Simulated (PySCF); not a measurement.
Species: C5H8O2.
SMILES with atom numbers: `[CH2:1]=[CH:2][C:3](=[O:4])[O:5][CH2:6][CH3:7]` (hydrogens: H8, H9 on C1; H10 on C2; H11, H12 on C6; H13, H14, H15 on C7)

Geometry (GFN2-xTB, Å), atoms numbered from 1 in this order:
```xyz
15
C5H8O2 angstrom
C      3.2450    0.2632   -0.0234
C      1.9773    0.6107   -0.1867
C      0.8769   -0.3187    0.1516
O      1.0098   -1.4353    0.5884
O     -0.3115    0.2467   -0.0929
C     -1.4652   -0.5437    0.1912
C     -2.6974    0.2718   -0.1520
H      4.0600    0.9244   -0.2634
H      3.4909   -0.7129    0.3624
H      1.6714    1.5728   -0.5686
H     -1.4165   -1.4658   -0.3994
H     -1.4509   -0.8216    1.2514
H     -3.5906   -0.3086    0.0589
H     -2.7173    1.1842    0.4379
H     -2.6865    0.5407   -1.2049
```

Computed, not measured: PBE0/def2-SVPD in PySCF (dipole) on a GFN2-xTB geometry, gas phase.

Masses are those of the commonest isotopes; rigid-rotor values at the optimised geometry. The values belong to one conformer with, in the numbering `[CH2:1]=[CH:2][C:3](=[O:4])[O:5][CH2:6][CH3:7]`, C1–C2–C3–O4 0°, C2–C3–O5–C6 180°, C3–O5–C6–C7 180°.

Problem. What are A, B and C (GHz)?

Solution. Ia = 61.54, Ib = 370.26, Ic = 425.49 u·Å²; 505379 MHz·u·Å²/I gives 8213, 1365 and 1188 MHz, that is A = 8.2127, B = 1.3649, C = 1.1878 GHz.

Problem. Classify the top.

Solution. A near-prolate asymmetric top. Ray's parameter κ = (2B − A − C)/(A − C) = -0.950; −1 is the prolate and +1 the oblate limit.

Problem. What does the inertial defect say?

Solution. Not planar: Δ = Ic − Ia − Ib = -6.30 u·Å². For a rigid frame Δ = −2 Σ m c², so Σ m c² = 3.15 u·Å² lies off the ab plane, practically all of it from hydrogen. The atom farthest from that plane is 0.89 Å away.

Problem. Give the other two planar moments, Paa and Pbb, and the rms extents of the mass along the axes.

Solution. Paa = Σ m a² = (Ib + Ic − Ia)/2 = 367.11 and Pbb = Σ m b² = (Ia + Ic − Ib)/2 = 58.38 u·Å². With the mass M = 100.05 u, the rms extents √(P/M) along a, b and c are 1.92, 0.76, 0.18 Å.

Problem. Predict some low-J microwave lines.

Solution. The dipole components are |μa| = 0.63 D, |μb| = 1.70 D, |μc| = 0.00 D; the mirror of this Cs structure is the ab plane, so μc vanishes by symmetry and there are no c-type lines. Intensities carry the squares of the components, which stand as 0.14 : 1.00 (a : b). Some lines, for components of 0.1 D or more:

| type | branch | J(Ka,Kc) | MHz | lower level (cm⁻¹) |
| --- | --- | --- | --- | --- |
| a | Q | 2(1,1) ← 2(1,2) | 532 | 0.478 |
| a | R | 1(0,1) ← 0(0,0) | 2553 | 0.000 |
| a | R | 2(1,2) ← 1(1,1) | 4928 | 0.314 |
| a | R | 2(0,2) ← 1(0,1) | 5102 | 0.085 |
| a | R | 2(1,1) ← 1(1,0) | 5283 | 0.319 |
| b | Q | 1(1,0) ← 1(0,1) | 7025 | 0.085 |
| b | Q | 2(1,1) ← 2(0,2) | 7206 | 0.255 |
| b | R | 1(1,1) ← 0(0,0) | 9400 | 0.000 |
| b | R | 2(1,2) ← 1(0,1) | 11776 | 0.085 |
| b | Q | 2(2,0) ← 2(1,1) | 20547 | 0.496 |
| b | Q | 2(2,1) ← 2(1,2) | 21075 | 0.478 |
| b | R | 2(2,1) ← 1(1,0) | 25826 | 0.319 |
| b | R | 2(2,0) ← 1(1,1) | 26007 | 0.314 |

No GFN2-xTB frequencies stand behind this structure, so it isn't proved a minimum. Constants of a rigid frame at the computed geometry: no zero-point averaging, no centrifugal distortion. A rigid rotor knows nothing of internal rotation, which can split or shift real lines.

Timing: the TDDFT PBE0/def2-SVPD run behind this (15 atoms in its input) took 27 s of wall time on one thread (processor not recorded).
